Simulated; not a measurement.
Basis-set extrapolation for `B[SiH2][SiH](C)N` (PBE0-D4/def2-TZVP geometry, frozen core). Multiplicity 1, RHF reference.

```tsv
	def2-TZVPP	def2-QZVPP
HF	-700.760896	-700.784910
MP2 correlation	-0.746068	-0.797597
CCSD(T) correlation	-0.849183	not run
```

Energies in hartree. Use E(X) = E(∞) + A·exp(−7.88·√X) for Hartree–Fock and E(X) = E(∞) + B·X^(−2.97) for correlation, with X = 3 and 4, and add CCSD(T) minus MP2 of the smaller set to the MP2 limit.

Problem. What is the CCSD(T) energy at the basis-set limit?

Solution. HF limit: -700.784910 + (-0.024014) × 0.13774 = -700.78822. MP2 limit: -0.797597 + (-0.051529) × 0.74074 = -0.83577. Higher-order term: -0.849183 − (-0.746068) = -0.10312. Total: -701.72711 hartree, 3.18 eV below CCSD(T)/def2-TZVPP.

Wall times of runs on this molecule (15 atoms): PBE0-D4/def2-TZVPP single point, 1.6 s; CCSD(T)/def2-TZVPP single point, 4.3 min. They ran on 4 threads of AMD EPYC 9R45. The hosts were shared with other jobs. The program was a development build.
